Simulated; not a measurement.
`BC1(F)CC1` + acetic acid → `BOC(C)=O` + `FC1CC1` at 298.15 K and 1 bar (ligand exchange at a B–C bond).

Gas-phase electronic energies from the program, PBE0-D4/def2-TZVP geometries. CBS: MP2 limit from def2 TZ/QZ plus the TZ coupled-cluster correction, frozen cores. One conformer a species, not always the lowest.

```json
{"species": "`BC1(F)CC1`", "CCSD(T)/CBS energy (Eh)": "-242.29575", "H − E (kJ/mol)": "237.8", "S (J/(mol·K))": "304.9"}
{"species": "`CC(=O)O`", "CCSD(T)/CBS energy (Eh)": "-228.87529", "H − E (kJ/mol)": "177.3", "S (J/(mol·K))": "287.6"}
{"species": "`BOC(C)=O`", "CCSD(T)/CBS energy (Eh)": "-254.28820", "H − E (kJ/mol)": "210.0", "S (J/(mol·K))": "318.3"}
{"species": "`FC1CC1`", "CCSD(T)/CBS energy (Eh)": "-216.91305", "H − E (kJ/mol)": "206.6", "S (J/(mol·K))": "271.7"}
```

H − E and S are ideal-gas, rigid-rotor, harmonic terms from PBE0-D4/def2-TZVP, for one conformer and one mirror image of each species. 1 Eh = 2625.50 kJ/mol, R = 8.31446 J/(mol·K).

**Question.** By hand: ΔE, ΔH, ΔS and ΔG.

**Answer.** ΔE = (-254.28820) + (-216.91305) − (-242.29575) − (-228.87529) = -0.03021 Eh = -79.3 kJ/mol. Δ(H − E) = 210.0 + 206.6 − 237.8 − 177.3 = 1.5, so ΔH = -77.8 kJ/mol. ΔS = 318.3 + 271.7 − 304.9 − 287.6 = -2.5 J/(mol·K). ΔG = -77.8 − 298.15 × (-2.5)/1000 = -77.1 kJ/mol.

**Question.** By hand: the equilibrium constant, and the temperature at which ΔG would vanish if ΔH and ΔS stayed fixed.

**Answer.** log₁₀ K = −ΔG/(RT ln 10) = 13.5. ΔG = 0 at ΔH/ΔS = 31120 K, far beyond where these terms or the molecules hold.

The number of gas molecules stays the same, so ΔS is small and ΔH decides. A doubt of 5 kJ/mol in ΔE shifts log₁₀ K by 0.9 here. Other conformers and mirror images would add mixing entropy, several J/(mol·K) or more a flexible species. These are equilibria of isolated gas molecules and say nothing of rates. Largest T1 diagnostic: 0.015 (customary marks: 0.02 for closed shells, 0.045 for open ones).

Wall-clock times of runs on species here (8 to 11 atoms): PBE0-D4/def2-TZVP relaxation (4 runs), 18 to 22 s each; PBE0-D4/def2-TZVP vibrational analysis (4 runs), 43 s to 1.8 min each. They ran on 2 to 4 threads of Arm Neoverse V1 or Arm Neoverse V2 (where recorded). Some hosts were shared with other jobs. The program was a development build.
